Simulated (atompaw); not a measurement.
# Cm (Z = 96): variants of one PAW (atompaw) potential

Base potential:

```
Element                 : Cm
Generator               : atompaw 4.2.0.5
Type                    : PAW
Functional              : PBE
Relativity              : scalar-relativistic
Frozen core             : [Rn] 5f7
Valence charge          : 3
Reference configuration : 6d1 7s2 7p0
Partial waves           : 7s (bound): rc 3.00 bohr; 7s channel at 0.6 Ry: rc 3.00 bohr; 7p (bound, empty): rc 3.00 bohr; 7p channel at 0.25 Ry: rc 3.00 bohr; 6d (bound): rc 3.00 bohr; 6d channel at 0.95 Ry: rc 3.00 bohr
Local potential         : troulliermartins scheme with l = 3 at 1 Ry, radius 2.70 bohr
Core correction         : smooth core density matched at 2.90 bohr
Augmentation charge     : sinc compensation charge, radius 2.60 bohr; PAW radius 3.00 bohr; waves and projectors: custom polynom2 7 10 vanderbiltortho
```

Cutoffs, loose and tight: the cutoffs (Ry, on a coarse ladder) from which the occupation-weighted sum of valence levels, in a spherical-Bessel basis at the reference potential, stays within 10 and 1 mRy of its value at 400 Ry. They see the waves, projectors and local potential, not the compensation charge or the core. A dash means not determined.

A true bound ghost makes a file unfit for plane-wave use even where its test errors are small: the radial tests pick states by their node count and pass the ghost by.

```csv
change,outcome,"cutoff, loose","cutoff, tight",bound ghosts
base,generated,10 Ry,21 Ry,"s, p"
"core [Xe] 4f14 5d10, valence charge 18; reference 5f7 6s2 6p6 6d1 7s2 7p0; waves now 6s (bound): rc 1.80 bohr; 7s (bound): rc 2.90 bohr; 6p (bound): rc 2.60 bohr; 7p (bound): rc 2.40 bohr; 6d (bound): rc 2.90 bohr; 6d channel at 4.9 Ry: rc 2.90 bohr; 5f (bound): rc 2.90 bohr; 5f channel at 3.65 Ry: rc 2.90 bohr; local potential troulliermartins scheme with l = 4 at 1 Ry, radius 2.45 bohr; core correction smooth core density matched at 1.75 bohr; augmentation sinc compensation charge, radius 2.85 bohr; PAW radius 2.90 bohr; waves and projectors: custom polynom2 7 10 vanderbiltortho",generated,35 Ry,80 Ry,p
wave 7s (bound): rc 3.00 bohr becomes 7s (bound): rc 1.62 bohr,failed: atompaw: The overlap operator has at least one negative eigenvalue!,–,–,–
"augmentation gaussian compensation charge, radius 2.60 bohr; PAW radius 3.00 bohr; waves and projectors: custom polynom2 7 10 vanderbiltortho",generated,10 Ry,21 Ry,"s, p"
"all radii scaled by about 1.05 (s 3.14, p 3.14, d 3.14 bohr); local potential troulliermartins scheme with l = 3 at 1 Ry, radius 2.82 bohr; augmentation sinc compensation charge, radius 2.72 bohr; PAW radius 3.14 bohr; waves and projectors: custom polynom2 7 10 vanderbiltortho; core correction smooth core density matched at 3.02 bohr",generated,10 Ry,18 Ry,"s, p"
wave 7s channel at 0.6 Ry: rc 3.00 bohr becomes 7s channel at 0.6 Ry: rc 1.98 bohr,failed: atompaw: The overlap operator has at least one negative eigenvalue!,–,–,–
"local potential troulliermartins scheme with l = 3 at 1 Ry, radius 2.14 bohr",failed: atompaw: The overlap operator has at least one negative eigenvalue!,–,–,–
wave 7p channel at 0.25 Ry: rc 3.00 bohr becomes 7p channel at 1.93 Ry: rc 3.00 bohr,generated,10 Ry,21 Ry,"s, p"
"augmentation sinc compensation charge, radius 2.60 bohr; PAW radius 3.00 bohr; waves and projectors: custom rrkj gramschmidtortho",failed: atompaw: The overlap operator has at least one negative eigenvalue!,–,–,–
"augmentation sinc compensation charge, radius 2.60 bohr; PAW radius 3.00 bohr; waves and projectors: custom polynom vanderbiltortho",failed: atompaw: The overlap operator has at least one negative eigenvalue!,–,–,–
```

**Question.** What comes out with this change to the base: reference 6d2 7s1 7p0?

**Answer.** outcome: generated; cutoff, loose: 12 Ry; cutoff, tight: 25 Ry; bound ghosts: s, p.

**Question.** What comes out with this change to the base: local potential bessel scheme, radius 2.70 bohr?

**Answer.** outcome: generated; cutoff, loose: 10 Ry; cutoff, tight: 21 Ry; bound ghosts: p.

Cost: 12 timed runs behind this (5 unconverged or failed) lasted 20 to 24 s of wall time each (median 22 s), on one thread (processor not recorded).
